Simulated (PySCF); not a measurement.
**Two-component Hartree-Fock for Md(67+) (mendelevium, charge +67)**

Start: [Ar] 3d10 4s2 4p4; 4p1/2 filled at m_j = -1/2, +1/2; 4p3/2 filled at m_j = +1/2, +3/2. Calculated with PySCF 2.14 in an uncontracted even-tempered set (15 s from 13 bohr⁻², ratio 2.8; 14 p from 17 bohr⁻², ratio 2.8; 8 d from 30 bohr⁻², ratio 2.8; 4 f from 72 bohr⁻², ratio 3): generalised Hartree-Fock with the X2C-1e Hamiltonian and a Gaussian nucleus; one run each with spin-orbit coupling (SO) switched off, then screened by Boettger's factors.

```json
{"spinor shell": "1s1/2", "electrons": "2", "ε, spin-free (eV)": "-150896.1", "ε, screened SO (eV)": "-150739.1", "weight of nominal j (screened SO)": "1.000", "rms radius, screened SO (bohr)": "0.0131"}
{"spinor shell": "2s1/2", "electrons": "2", "ε, spin-free (eV)": "-32929.6", "ε, screened SO (eV)": "-32875.2", "weight of nominal j (screened SO)": "1.000", "rms radius, screened SO (bohr)": "0.0533"}
{"spinor shell": "2p1/2", "electrons": "2", "ε, spin-free (eV)": "-27302.9", "ε, screened SO (eV)": "-31943.2", "weight of nominal j (screened SO)": "1.000", "rms radius, screened SO (bohr)": "0.0442"}
{"spinor shell": "2p3/2", "electrons": "4", "ε, spin-free (eV)": "-27302.9", "ε, screened SO (eV)": "-25772.7", "weight of nominal j (screened SO)": "1.000", "rms radius, screened SO (bohr)": "0.0550"}
{"spinor shell": "3s1/2", "electrons": "2", "ε, spin-free (eV)": "-11626.6", "ε, screened SO (eV)": "-11605.3", "weight of nominal j (screened SO)": "1.000", "rms radius, screened SO (bohr)": "0.135"}
{"spinor shell": "3p1/2", "electrons": "2", "ε, spin-free (eV)": "-10059.1", "ε, screened SO (eV)": "-11196.8", "weight of nominal j (screened SO)": "1.000", "rms radius, screened SO (bohr)": "0.128"}
{"spinor shell": "3p3/2", "electrons": "4", "ε, spin-free (eV)": "-10059.1", "ε, screened SO (eV)": "-9663.4", "weight of nominal j (screened SO)": "1.000", "rms radius, screened SO (bohr)": "0.147"}
{"spinor shell": "3d3/2", "electrons": "4", "ε, spin-free (eV)": "-8895.7", "ε, screened SO (eV)": "-9063.0", "weight of nominal j (screened SO)": "1.000", "rms radius, screened SO (bohr)": "0.126"}
{"spinor shell": "4s1/2", "electrons": "2", "ε, spin-free (eV)": "-5564.2", "ε, screened SO (eV)": "-5557.1", "weight of nominal j (screened SO)": "1.000", "rms radius, screened SO (bohr)": "0.282"}
{"spinor shell": "4p1/2", "electrons": "2", "ε, spin-free (eV)": "-5015.7", "ε, screened SO (eV)": "-5390.9", "weight of nominal j (screened SO)": "1.000", "rms radius, screened SO (bohr)": "0.272"}
{"spinor shell": "4p3/2", "electrons": "2", "ε, spin-free (eV)": "-5015.7", "ε, screened SO (eV)": "-4881.3", "weight of nominal j (screened SO)": "1.000", "rms radius, screened SO (bohr)": "0.296"}
```

Task: Where does 3d5/2 lie, and what is the 3d spin-orbit splitting (screened SO)?

Result: At -8766.4 eV, 296.63 eV above 3d3/2.

```json
{"quantity": "E (hartree)", "spin-free": "-31594.05865", "screened SO": "-31769.85873"}
{"quantity": "M_J", "spin-free": "2", "screened SO": "2"}
{"quantity": "⟨J²⟩", "spin-free": "6.000", "screened SO": "6.001"}
{"quantity": "⟨L²⟩", "spin-free": "2.000", "screened SO": "3.544"}
{"quantity": "⟨S²⟩", "spin-free": "2.000", "screened SO": "1.596"}
```

Each row is a mean over spinors that exchange with the open shell spreads, by up to 25.845 eV (4s1/2).

Breit and QED terms are absent; they matter most for the inner s and p1/2 levels.

Densities and radii are taken from the X2C orbitals without a picture-change correction, which distorts them close to the nucleus.

Without spin-orbit coupling the j labels of p, d and f shells carry no meaning; the spin-free column gives the mean over the occupied spinors of each nl shell.

Run times: of two timed runs behind this, the shorter took 11 s of wall time and the longer 21 s, on one thread of Arm Neoverse N1. The hosts were shared with other jobs. Work shared with other runs, such as the integrals, isn't counted.
